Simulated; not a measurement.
The radon ion Rn+, configuration [Hg] 6p5.

Method: Dirac Kohn-Sham, PBE, spin-unpolarised, spherical densities, point nucleus; open shells are shared between the two j in proportion to 2j + 1; speed of light set to 102.777 atomic units (0.75 times the physical value, a model run); computed with a radial shooting solver on a logarithmic mesh with Libxc functionals.

Energy parts (hartree):
part                       energy
total                 -25904.9082
kinetic                40224.9058
electron-nucleus      -75042.5453
Hartree                 9387.9476
exchange-correlation    -475.2163

Orbitals (lengths in bohr, moments of r in powers of bohr; r(max) is where P^2 peaks; r(90%) holds 90 % of the orbital's charge):
orbital,occ.,eigenvalue (hartree),<r>,<r^2>,r(90%),r(max)
1s1/2,2,-4169.982,0.01236,0.0002262,0.0238,0.006439
2s1/2,2,-815.2965,0.05141,0.003279,0.0837,0.04402
2p1/2,2,-779.9111,0.04003,0.002133,0.0709,0.02853
2p3/2,4,-532.7207,0.05913,0.004285,0.0967,0.04564
3s1/2,2,-200.2526,0.1401,0.02285,0.210,0.1299
3p1/2,2,-185.7024,0.1309,0.02037,0.201,0.1193
3p3/2,4,-129.0687,0.1666,0.03241,0.251,0.1536
3d3/2,4,-109.8646,0.1438,0.02443,0.225,0.1177
3d5/2,6,-101.2743,0.1531,0.02744,0.237,0.1257
4s1/2,2,-48.93969,0.3129,0.1112,0.451,0.2971
4p1/2,2,-42.73731,0.3118,0.1114,0.456,0.2934
4p3/2,4,-28.30032,0.3850,0.1689,0.559,0.3615
4d3/2,4,-19.96284,0.3864,0.1728,0.576,0.3513
4d5/2,6,-18.03122,0.4065,0.1908,0.605,0.3690
5s1/2,2,-9.91421,0.6784,0.5161,0.964,0.6364
5p1/2,2,-7.65027,0.7135,0.5739,1.02,0.6601
4f5/2,6,-7.58145,0.4111,0.2011,0.648,0.3219
4f7/2,8,-7.15265,0.4218,0.2114,0.664,0.3298
5p3/2,4,-4.61309,0.8895,0.8912,1.28,0.8149
5d3/2,4,-1.98616,1.062,1.294,1.58,0.9186
5d5/2,6,-1.70559,1.129,1.464,1.68,0.9696
6s1/2,2,-1.44291,1.603,2.887,2.31,1.434
6p1/2,1.66667,-0.87841,1.868,3.957,2.74,1.615
6p3/2,3.33333,-0.50832,2.498,7.094,3.69,2.123
7s1/2,0,-0.25043,4.317,20.89,6.23,3.816

The highest occupied level is 6p3/2 at -13.832 eV. The density falls to 0.001 e/bohr^3 at r = 4.27 bohr.

Run time: the calculation behind this took 0.16 s (wall time) on one thread (processor not recorded).
